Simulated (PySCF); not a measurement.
How methods differ on the ionisation energy of U⁺

U⁺ [Rn] 5f3 7s2 (high-spin determinant) → U²⁺ [Rn] 5f4 (high-spin determinant), as a difference of total energies. Calculation: PySCF 2.14, in cc-pVDZ-X2C; the spin-free X2C one-electron Hamiltonian (Gaussian nucleus). Correlated levels: valence: [Xe] 4f14 5d10 frozen; valence and next inner shell: [Kr] 4d10 4f14 frozen. The calculations carry no spin-orbit coupling.

| method | ionisation energy (eV) |
| --- | --- |
| UHF | 11.540 |
| LDA | 11.526 |
| PBE | 11.215 |
| MP2 (valence) | 12.010 |
| SCS-MP2 (valence) | 12.234 |
| MP2 (valence and next inner shell) | 12.152 |
| SCS-MP2 (valence and next inner shell) | 12.339 |

Q: How much does correlation contribute at MP2 (valence and next inner shell)?

A: 12.152 − (11.540) = 0.612 eV, measured against UHF.

A first-order spin-orbit estimate (lowest level to lowest level, LS coupling) adds 0.078 eV.

Errors of the correlated levels include the incompleteness of this basis and the frozen core.

One determinant can mix LS terms or lose the atom's symmetry, so its energy needn't be that of a pure term.

For comparison: 11.6 ± 0.4 eV (measured; NIST Atomic Spectra Database, ionization energies).
